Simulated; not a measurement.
Basis sets compared for Ga(IMe)H3 (C5H11GaN2). Charge 0, multiplicity 1. Geometry PBE0-D4/def2-SVP. The program on 4 threads of Arm Neoverse V1 on a shared host; times are rough, and most runs start from earlier orbitals.

```csv
atom,x (Å),y (Å),z (Å)
C1,-0.059,0.174,0.167
C2,1.516,1.707,-0.976
C3,0.929,-0.614,-1.691
C4,0.110,-1.589,-1.217
C5,-1.409,-1.800,0.768
Ga6,-0.665,1.312,1.803
N7,0.808,0.453,-0.829
N8,-0.485,-1.082,-0.084
H9,2.601,1.539,-0.926
H10,1.263,2.176,-1.938
H11,1.210,2.369,-0.156
H12,1.575,-0.592,-2.564
H13,-0.099,-2.587,-1.592
H14,-2.156,-1.095,1.159
H15,-1.911,-2.582,0.183
H16,-0.878,-2.256,1.617
H17,-2.252,1.302,1.644
H18,0.040,2.724,1.604
H19,-0.137,0.440,3.027
```

Another isomer (singlet) lies 2.30 eV lower at PBE0-D4/def2-TZVP; other spin states weren't run for this one.

Binding counts from free atoms (C triplet, Ga doublet, N quartet, H doublet) in the same basis, without a counterpoise term.

| level | functions | energy (Eh) | HOMO (eV) | LUMO (eV) | binding per atom (eV) | wall time |
| --- | --- | --- | --- | --- | --- | --- |
| PBE-D4/def2-SVP | 185 | -2230.3425 | -5.47 | -1.02 | 4.15 | 3.2 s |
| PBE0-D4/def2-SVP | 185 | -2230.4165 | -6.66 | -0.05 | 4.08 | 5.5 s |

Q: Estimate the rows for PBE-D4/def2-TZVP (with forces), PBE0-D4/def2-TZVP.

A: 
| level | functions | energy (Eh) | HOMO (eV) | LUMO (eV) | binding per atom (eV) | wall time |
| --- | --- | --- | --- | --- | --- | --- |
| PBE-D4/def2-TZVP (with forces) | 331 | -2230.9184 | -5.58 | -1.14 | 4.10 | 8 s |
| PBE0-D4/def2-TZVP | 331 | -2230.9863 | -6.73 | -0.16 | 4.02 | 16 s |
